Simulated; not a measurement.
A set of 12 reactions (substitution), with CCSD(T)/CBS values in kJ/mol:

```json
{"reaction": "`C#[C][Al]([F])[F]` + `CCO` → `C#COCC` + `[F][AlH][F]`", "ΔE": "141.2"}
{"reaction": "`C[C](=S)[GeH3]` + H₂Se → `CC(=S)[SeH]` + GeH₄", "ΔE": "0.7"}
{"reaction": "`CC[CH2][SnH3]` + `[NH2][Al]([OH])[OH]` → `C[NH][Al]([OH])[OH]` + `C[CH2][SnH3]`", "ΔE": "48.6"}
{"reaction": "`CC(=O)C(C(C)=O)C(C)C` + `CB(C)N` → `CNB(C)C` + `CCC(C(C)=O)C(C)=O`", "ΔE": "43.4"}
{"reaction": "`CCCCCCCCC` + `CCCCS` → `CCCCSCCCC` + `CCCCC`", "ΔE": "-7.8"}
{"reaction": "`COC(C)C` + `[OH][MgH]` → `CC(C)[O][MgH]` + CH₃OH", "ΔE": "12.4"}
{"reaction": "`C[O][Sn]([O]C)([O]C)[O]C` + `CCCS` → `CCCSC` + `C[O][Sn]([OH])([O]C)[O]C`", "ΔE": "-57.9"}
{"reaction": "`N#CCOCF` + `OC(F)[SiH3]` → `N#COC(F)[SiH3]` + `COCF`", "ΔE": "71.3"}
{"reaction": "`C[SiH2]C1C=N1` + CH₃NH₂ → `CNC1C=N1` + `C[SiH3]`", "ΔE": "26.5"}
{"reaction": "`CCBr` + `[OH][InH2]` → `CC[O][InH2]` + HBr", "ΔE": "43.1"}
{"reaction": "`O=CS[SiH2]O` + H₂Se → `O=C[SeH]` + `O[SiH2]S`", "ΔE": "14.3"}
{"reaction": "`CC(C)OB(O)F` + `CC(C)(C)O` → `CC(C)OC(C)(C)C` + `OB(O)F`", "ΔE": "2.0"}
```

Program: an electronic-structure code. Geometries: PBE0-D4/def2-TZVP. ΔE: electronic, gas phase. CBS: MP2 limit from def2 TZ/QZ plus the TZ coupled-cluster correction, frozen cores. This one scheme is used for every species. DFT in def2-TZVPP. B3LYP here is the variant with VWN-RPA as its local correlation; programs differ in this. Elements past krypton have def2 core potentials. For Br, Ge, In, Mg, Se, Sn outer-core shells are correlated without core-valence functions, which leaves a few kJ/mol of doubt a bond. Scalar relativity is left out up to krypton. Each species was taken in one conformer, which may not be the lowest.

Give the mean, mean absolute and largest difference (level minus CCSD(T)/CBS, kJ/mol) for: r2SCAN-D4, PBE0-D4, B3LYP-D4, ωB97M-V, B2PLYP, PBE, PBE0, MP2/def2-TZVPP, SCS-MP2/def2-TZVPP, HF/def2-QZVPP, MP2/def2-QZVPP, SCS-MP2/def2-QZVPP, HF/CBS(def2), CCSD/CBS(def2). (Estimate.)

Computed: 
| level | mean | mean absolute | largest |
| --- | --- | --- | --- |
| r2SCAN-D4 | -4.4 | 5.2 | -14.6 |
| PBE0-D4 | -4.8 | 4.9 | -19.5 |
| B3LYP-D4 | -4.9 | 6.1 | -17.6 |
| ωB97M-V | -1.6 | 2.9 | -12.2 |
| B2PLYP | -2.9 | 4.6 | -8.9 |
| PBE | -6.7 | 8.2 | -23.6 |
| PBE0 | -4.7 | 5.9 | -18.1 |
| MP2/def2-TZVPP | -0.4 | 2.8 | -7.1 |
| SCS-MP2/def2-TZVPP | -0.8 | 2.0 | -3.9 |
| HF/def2-QZVPP | -1.6 | 6.9 | 12.4 |
| MP2/def2-QZVPP | -0.1 | 3.0 | -7.0 |
| SCS-MP2/def2-QZVPP | -0.4 | 1.4 | 4.5 |
| HF/CBS(def2) | -1.6 | 6.9 | 12.4 |
| CCSD/CBS(def2) | 0.6 | 1.3 | 3.2 |

The largest T1 diagnostic in the set is 0.017, for `[OH][InH2]` (customary mark 0.02).

CCSD(T)/CBS is a level of theory with its own doubt, and the functionals carry their triple-zeta basis error, so these figures describe this set and don't rank the functionals.

Wall times of runs on species here (2 to 29 atoms): PBE0-D4/def2-TZVPP single point (47 runs), 0.4 to 16 s each on 2 to 5 threads, plus one NVIDIA H100 GPU for 9 of the runs; r2SCAN-D4/def2-TZVPP single point (47 runs), 0.95 to 19 s each on 2 to 5 threads, plus one NVIDIA H100 GPU for 9 of the runs; CCSD(T)/def2-QZVPP single point (7 runs), 5 to 87 s each on 2 to 4 threads, plus one NVIDIA H100 GPU for 2 of the runs; wB97M-V/def2-TZVPP single point (47 runs), 1.5 to 19 s each on 2 to 5 threads, plus one NVIDIA H100 GPU for 9 of the runs; PBE0-D4/def2-TZVP relaxation (47 runs), 2.5 s to 1.8 min each on 2 to 5 threads, plus one NVIDIA H100 GPU for 9 of the runs; PBE0-D4/def2-TZVP vibrational analysis (27 runs), 3.5 s to 5.3 min each on 2 to 4 threads. They ran on various AMD EPYC, Arm Neoverse and Intel Xeon processors (where recorded). Some hosts and some GPUs were shared, and the program was a development build.
